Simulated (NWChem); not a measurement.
System: CH7BO; SMILES of its parts BC.O

Input file for NWChem:

```
start job
memory heap 200 mb stack 900 mb global 1100 mb
geometry units angstroms noautoz
  B      0.717618     0.156784     0.025070
  H      1.398260    -0.062083    -0.946771
  H      1.276526    -0.022123     1.086157
  C     -0.309342     1.373997    -0.052296
  H     -1.016617     1.423272     0.790298
  H     -0.893487     1.396503    -0.981695
  H      0.262350     2.312771    -0.017281
  O     -0.324719    -1.287227    -0.036937
  H     -0.876961    -1.263568     0.764194
  H      0.274276    -2.046230     0.070333
end
basis spherical
  B library 6-31+g*
  H library 6-31+g*
  C library 6-31+g*
  O library 6-31+g*
end
dft
  xc xpbe96 cpbe96
  iterations 150
end
tddft
  nroots 6
  notriplet
end
task tddft energy
```

Excerpt of the output:

```
             Northwest Computational Chemistry Package (NWChem) 7.3.0
             --------------------------------------------------------

 C1  symmetry detected

                             Geometry "geometry" -> ""
                             -------------------------

 Output coordinates in angstroms (scale by  1.889725989 to convert to a.u.)

  No.       Tag          Charge          X              Y              Z
 ---- ---------------- ---------- -------------- -------------- --------------
    1 B                    5.0000     0.73133893     0.15522491     0.01156724
    2 H                    1.0000     1.40830598    -0.02485815    -0.97074479
    3 H                    1.0000     1.30338965    -0.03588348     1.06348313
    4 C                    6.0000    -0.32371201     1.35001202    -0.02832155
    5 H                    1.0000    -1.02456634     1.36304582     0.82095104
    6 H                    1.0000    -0.91628406     1.38110465    -0.95212132
    7 H                    1.0000     0.22673346     2.30058038     0.02444199
    8 O                    8.0000    -0.27833938    -1.31047938    -0.07640826
    9 H                    1.0000    -0.82398420    -1.31850314     0.72953789
   10 H                    1.0000     0.33869794    -2.05784772     0.00781125

 Effective nuclear repulsion energy (a.u.)      75.7038918176

  pbe96 is a nonlocal functional; adding pw91lda local functional.

                                 NWChem DFT Module
                                 -----------------

 Summary of "ao basis" -> "ao basis" (spherical)
 ------------------------------------------------------------------------------
       Tag                 Description            Shells   Functions and Types
 ---------------- ------------------------------  ------  ---------------------
 B                          6-31+g*                  8       18   4s3p1d
 H                          6-31+g*                  2        2   2s
 C                          6-31+g*                  8       18   4s3p1d
 O                          6-31+g*                  8       18   4s3p1d

            General Information
            -------------------
          SCF calculation type: DFT
          Wavefunction type:  closed shell.
          No. of atoms     :    10
          No. of electrons :    26
           Alpha electrons :    13
            Beta electrons :    13
          Charge           :     0
          Spin multiplicity:     1
          Use of symmetry is: off; symmetry adaption is: off
          Maximum number of iterations: 150
          AO basis - number of functions:    68
                     number of shells:    38
          Convergence on energy requested:  1.00D-06
          Convergence on density requested:  1.00D-05
          Convergence on gradient requested:  5.00D-04

              XC Information
              --------------
          PerdewBurkeErnzerhof Exchange Functional  1.000
            Perdew 1991 LDA Correlation Functional  1.000 local
           PerdewBurkeErnz. Correlation Functional  1.000 non-local

             Grid Information
             ----------------
          Grid used for XC integration:  medium
          Radial quadrature: Mura-Knowles
          Angular quadrature: Lebedev.
          Tag              B.-S. Rad. Rad. Pts. Rad. Cut. Ang. Pts.
          ---              ---------- --------- --------- ---------
          B                   0.85       49          11.0       434
          H                   0.35       45          11.0       434
          C                   0.70       49          11.0       434
          O                   0.60       49          11.0       434
          Grid pruning is: on
          Number of quadrature shells:   462
          Spatial weights used:  Erf1

      Superposition of Atomic Density Guess
      -------------------------------------

 Sum of atomic energies:        -140.43775924

      Non-variational initial energy
      ------------------------------

 Total energy =    -141.903937
 1-e energy   =    -338.587550
 2-e energy   =     120.979721
 HOMO         =      -0.361633
 LUMO         =       0.017885

   convergence    iter        energy       DeltaE   RMS-Dens  Diis-err
 ---------------- ----- ----------------- --------- --------- ---------
 d= 0,ls=0.0,diis     1   -142.1290220134 -2.18D+02  1.38D-02  4.19D-01
 d= 0,ls=0.0,diis     2   -142.1469991090 -1.80D-02  7.26D-03  2.84D-01
 d= 0,ls=0.0,diis     3   -142.1682423117 -2.12D-02  2.27D-03  9.51D-02
 d= 0,ls=0.0,diis     4   -142.1774059934 -9.16D-03  6.94D-04  3.79D-03
 d= 0,ls=0.0,diis     5   -142.1777662094 -3.60D-04  2.30D-04  5.92D-04
  Resetting Diis
 d= 0,ls=0.0,diis     6   -142.1778399370 -7.37D-05  3.03D-05  2.40D-06
 d= 0,ls=0.0,diis     7   -142.1778402855 -3.49D-07  1.37D-05  1.98D-07
 d= 0,ls=0.0,diis     8   -142.1778402855 -1.77D-11  6.73D-06  2.04D-07

         Total DFT energy =     -142.177840285531
      One electron energy =     -341.776141388455
           Coulomb energy =      144.344868486082
    Exchange-Corr. energy =      -20.450459200798
 Nuclear repulsion energy =       75.703891817640

 Numeric. integr. density =       25.999985966529

                       DFT Final Molecular Orbital Analysis
                       ------------------------------------

 Vector   11  Occ=2.000000D+00  E=-3.076715D-01
              MO Center= -1.1D-02,  8.8D-01, -7.1D-03, r^2= 2.9D+00
   Bfn.  Coefficient  Atom+Function         Bfn.  Coefficient  Atom+Function
  ----- ------------  ---------------      ----- ------------  ---------------
    26      0.311899   4 C  py               45      0.250290   7 H  s
    50      0.228211   8 O  py               46      0.190946   7 H  s
    25      0.184343   4 C  px               49      0.182262   8 O  px
    30      0.168682   4 C  py                6     -0.162046   1 B  s
    54      0.152657   8 O  py               53      0.132350   8 O  px

 Vector   12  Occ=2.000000D+00  E=-2.505048D-01
              MO Center=  3.4D-01,  6.4D-01, -8.3D-02, r^2= 2.1D+00
   Bfn.  Coefficient  Atom+Function         Bfn.  Coefficient  Atom+Function
  ----- ------------  ---------------      ----- ------------  ---------------
     3      0.300433   1 B  px               26      0.292302   4 C  py
    25     -0.260664   4 C  px                4     -0.219081   1 B  py
    20      0.164894   2 H  s                19      0.161957   2 H  s
    30      0.160323   4 C  py               29     -0.124578   4 C  px
     7      0.107660   1 B  px               41      0.098448   5 H  s

 Vector   13  Occ=2.000000D+00  E=-2.366019D-01
              MO Center=  8.1D-01,  1.8D-01,  1.0D-01, r^2= 2.4D+00
   Bfn.  Coefficient  Atom+Function         Bfn.  Coefficient  Atom+Function
  ----- ------------  ---------------      ----- ------------  ---------------
     5      0.353229   1 B  pz               22      0.283068   3 H  s
    21      0.245607   3 H  s                20     -0.222865   2 H  s
    19     -0.203721   2 H  s                27     -0.155520   4 C  pz
     9      0.126415   1 B  pz               44      0.124484   6 H  s
    51     -0.123075   8 O  pz               43      0.120588   6 H  s

 Vector   14  Occ=0.000000D+00  E=-5.342057D-02
              MO Center= -1.6D-01, -1.7D+00,  5.3D-01, r^2= 5.6D+00
   Bfn.  Coefficient  Atom+Function         Bfn.  Coefficient  Atom+Function
  ----- ------------  ---------------      ----- ------------  ---------------
    10      1.381025   1 B  s                32     -0.812609   4 C  s
    52     -0.590446   8 O  s                11     -0.559792   1 B  px
    56     -0.440177   8 O  s                68      0.438590  10 H  s
    12     -0.420768   1 B  py               66      0.397330   9 H  s
    34      0.299517   4 C  py               55     -0.190226   8 O  pz

 Vector   15  Occ=0.000000D+00  E= 4.284736D-04
              MO Center= -1.7D-01,  4.4D-01,  4.3D-01, r^2= 1.2D+01
   Bfn.  Coefficient  Atom+Function         Bfn.  Coefficient  Atom+Function
  ----- ------------  ---------------      ----- ------------  ---------------
    32     -2.884152   4 C  s                10      2.774760   1 B  s
    12      1.363666   1 B  py               11     -1.028260   1 B  px
    33     -0.578610   4 C  px               28     -0.509224   4 C  s
    34      0.352319   4 C  py               68     -0.321560  10 H  s
    66      0.268844   9 H  s                42      0.225129   5 H  s

[...]

                                NWChem TDDFT Module
                                -------------------

            General Information
            -------------------
           No. of orbitals :     136
            Alpha orbitals :      68
             Beta orbitals :      68
        Alpha frozen cores :       0
         Beta frozen cores :       0
     Alpha frozen virtuals :       0
      Beta frozen virtuals :       0
         Spin multiplicity :       1
    Number of AO functions :      68
        Use of symmetry is : off
      Symmetry adaption is : off
         Schwarz screening :  0.10D-07

              XC Information
              --------------
   PerdewBurkeErnzerhof Exchange Functional   1.00
     Perdew 1991 LDA Correlation Functional   1.00 local
    PerdewBurkeErnz. Correlation Functional   1.00 non-local

             TDDFT Information
             -----------------
          Calculation type : TDDFT
         Wavefunction type : Restricted singlets
          No. of electrons :      26
           Alpha electrons :      13
            Beta electrons :      13
              No. of roots :       6
          Max subspacesize :    5200
            Max iterations :     100
               Target root :       1
           Target symmetry : none
      Symmetry restriction : off
                 Algorithm : Optimal
        Davidson threshold :  0.10D-03

    6 smallest eigenvalue differences (eV)
--------------------------------------------------------
  No. Spin  Occ  Vir  Irrep   E(Occ)    E(Vir)   E(Diff)
--------------------------------------------------------
    1    1   13   14 a        -0.237    -0.053     4.985
    2    1   12   14 a        -0.251    -0.053     5.363
    3    1   13   15 a        -0.237     0.000     6.450
    4    1   12   15 a        -0.251     0.000     6.828
    5    1   11   14 a        -0.308    -0.053     6.919
    6    1   13   16 a        -0.237     0.023     7.065
--------------------------------------------------------

  Entering Davidson iterations
  Restricted singlet excited states

  Iter   NTrls   NConv    DeltaV     DeltaE      Time
  ----  ------  ------  ---------  ---------  ---------
    1      6       0     0.10E+00   0.10+100        2.0
    2     12       0     0.42E-01   0.37E-02        2.1
    3     24       0     0.16E-01   0.80E-03        3.2
    4     36       0     0.82E-02   0.10E-03        3.2
    5     48       0     0.33E-02   0.36E-04        3.2
    6     60       1     0.16E-02   0.54E-05        3.2
    7     70       2     0.78E-03   0.13E-05        2.8
    8     78       3     0.39E-03   0.22E-06        2.4
    9     84       5     0.19E-03   0.39E-07        2.0
   10     86       6     0.89E-04   0.80E-08        1.3
  ----  ------  ------  ---------  ---------  ---------
  Convergence criterion met

  Ground state a        -142.177840285531 a.u.

  ----------------------------------------------------------------------------
  Root   1 singlet a              0.184446863 a.u.                5.0191 eV
  ----------------------------------------------------------------------------
     Transition Moments    X -0.01387   Y  0.02846   Z -0.13673
     Dipole Oscillator Strength                    0.0024220753
     Electric Quadrupole                           0.0000000166
     Magnetic Dipole                               0.0000007694
     Total Oscillator Strength                     0.0024228614

     Occ.   13  a   ---  Virt.   14  a    0.99945 X
  ----------------------------------------------------------------------------
  Root   2 singlet a              0.198312885 a.u.                5.3964 eV
  ----------------------------------------------------------------------------
     Transition Moments    X  0.04378   Y  0.15660   Z -0.02620
     Dipole Oscillator Strength                    0.0035863336
     Electric Quadrupole                           0.0000000068
     Magnetic Dipole                               0.0000006917
     Total Oscillator Strength                     0.0035870321

     Occ.   12  a   ---  Virt.   14  a    0.99894 X
  ----------------------------------------------------------------------------
  Root   3 singlet a              0.237242215 a.u.                6.4557 eV
  ----------------------------------------------------------------------------
     Transition Moments    X -0.01262   Y -0.06187   Z  0.04619
     Dipole Oscillator Strength                    0.0009680024
     Electric Quadrupole                           0.0000000326
     Magnetic Dipole                               0.0000008932
     Total Oscillator Strength                     0.0009689283

     Occ.   13  a   ---  Virt.   15  a    0.99908 X
  ----------------------------------------------------------------------------
  Root   4 singlet a              0.252332317 a.u.                6.8663 eV
  ----------------------------------------------------------------------------
     Transition Moments    X  0.44772   Y -0.48586   Z -0.07942
     Dipole Oscillator Strength                    0.0744918351
     Electric Quadrupole                           0.0000000312
     Magnetic Dipole                               0.0000005439
     Total Oscillator Strength                     0.0744924102

     Occ.   11  a   ---  Virt.   14  a    0.05013 X
     Occ.   12  a   ---  Virt.   15  a    0.99494 X
     Occ.   12  a   ---  Virt.   16  a   -0.06291 X
  ----------------------------------------------------------------------------
  Root   5 singlet a              0.259943772 a.u.                7.0734 eV
  ----------------------------------------------------------------------------
     Transition Moments    X  0.26755   Y  0.68018   Z -0.05056
     Dipole Oscillator Strength                    0.0930230956
     Electric Quadrupole                           0.0000000193
     Magnetic Dipole                               0.0000000231
     Total Oscillator Strength                     0.0930231380

     Occ.   11  a   ---  Virt.   14  a   -0.98483 X
     Occ.   12  a   ---  Virt.   16  a   -0.06351 X
     Occ.   13  a   ---  Virt.   16  a    0.05331 X
     Occ.   13  a   ---  Virt.   17  a   -0.08834 X
  ----------------------------------------------------------------------------
  Root   6 singlet a              0.260892001 a.u.                7.0992 eV
  ----------------------------------------------------------------------------
     Transition Moments    X -0.04718   Y  0.12832   Z  0.27149
     Dipole Oscillator Strength                    0.0160710396
     Electric Quadrupole                           0.0000003031
     Magnetic Dipole                               0.0000001650
     Total Oscillator Strength                     0.0160715077

     Occ.   11  a   ---  Virt.   14  a   -0.05351 X
     Occ.   13  a   ---  Virt.   16  a   -0.99383 X
     Occ.   13  a   ---  Virt.   17  a    0.05071 X

              Target root =      1
          Target symmetry = none
      Ground state energy =   -142.177840285531
        Excitation energy =      0.184446863385
     Excited state energy =   -141.993393422146

  stored tddft:energy   -141.99339342214554
```

Level: PBE/6-31+G* (spherical d), full TDDFT. Structure relaxed at the B3LYP/6-31G* (spherical d) level.
